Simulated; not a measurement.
Gas-phase electronic energies from the program, PBE0-D4/def2-TZVP geometries. CBS: MP2 limit from def2 TZ/QZ plus the TZ coupled-cluster correction, frozen cores. This one scheme is used for every species. Elements past krypton have def2 core potentials. For I outer-core shells are correlated without core-valence functions, which leaves a few kJ/mol of doubt a bond. Each species was taken in one conformer, which may not be the lowest.

Consider the hydrogenolysis of the Si–C bond: `C[SiH](O)I` + H₂ → `O[SiH2]I` + CH₄.

`C[SiH](O)I`:

Z-matrix (Å, degrees):
```
C
Si 1 1.854
H 1 1.092 2 110.3
H 1 1.094 2 109.8 3 119.7
H 1 1.092 2 111.2 3 -120.0
O 2 1.638 1 113.4 3 -177.4
I 2 2.460 1 107.8 3 61.1
H 2 1.478 1 112.6 3 -57.5
H 6 0.959 2 118.4 1 -72.2
```

H₂:

Cartesian coordinates in Å:
```
H -0.293 0.024 -0.230
H 0.293 -0.024 0.230
```

`O[SiH2]I`:

Cartesian coordinates in Å:
```
O 0.135 -0.104 -1.341
Si -0.252 0.238 0.210
I 0.295 -1.626 1.698
H 1.036 -0.364 -1.539
H 0.496 1.404 0.735
H -1.711 0.452 0.237
```

CH₄:

```xyz
5

C     0.000    0.000    0.000
H    -0.244   -0.723   -0.778
H    -0.580    0.910   -0.154
H     1.063    0.235   -0.043
H    -0.240   -0.422    0.975
```

| species | CCSD(T)/CBS(def2) energy (Eh) |
| --- | --- |
| `C[SiH](O)I` | -702.86214 |
| H₂ | -1.17544 |
| `O[SiH2]I` | -663.58059 |
| CH₄ | -40.46206 |

Work out ΔE.

ΔE = (-663.58059) + (-40.46206) − (-702.86214) − (-1.17544) = -0.00507 Eh = -0.14 eV.

Largest T1 diagnostic among the species: 0.009.

The D4 term adds +0.10 eV with B3LYP and +0.06 eV with PBE0; it sums over pairs of atoms, weighted by their polarisabilities, and B3LYP, whose exchange is more repulsive, gets the larger term. In def2-TZVPP, CCSD(T) changes the Hartree–Fock value by +0.23 eV (the triples alone add +0.04 eV) and MP2 changes it by +0.29 eV.

B3LYP here is the variant with VWN-RPA as its local correlation; programs differ in this.

Wall times of runs on species here (2 to 9 atoms): PBE0-D4/def2-TZVPP single point (4 runs), 0.05 to 14 s each on 2 to 4 threads; PBE0-D4/def2-TZVP vibrational analysis (3 runs), 0.15 s to 1.7 min each on 2 threads; PBE0-D4/def2-TZVP relaxation (4 runs), 0.15 s to 1.9 min each on 2 to 4 threads; CCSD(T)/def2-TZVPP single point (4 runs), 0.1 s to 2.5 min each on 2 to 4 threads. They ran on AMD EPYC or Arm Neoverse V1 (where recorded). Some hosts were shared with other jobs. The program was a development build.
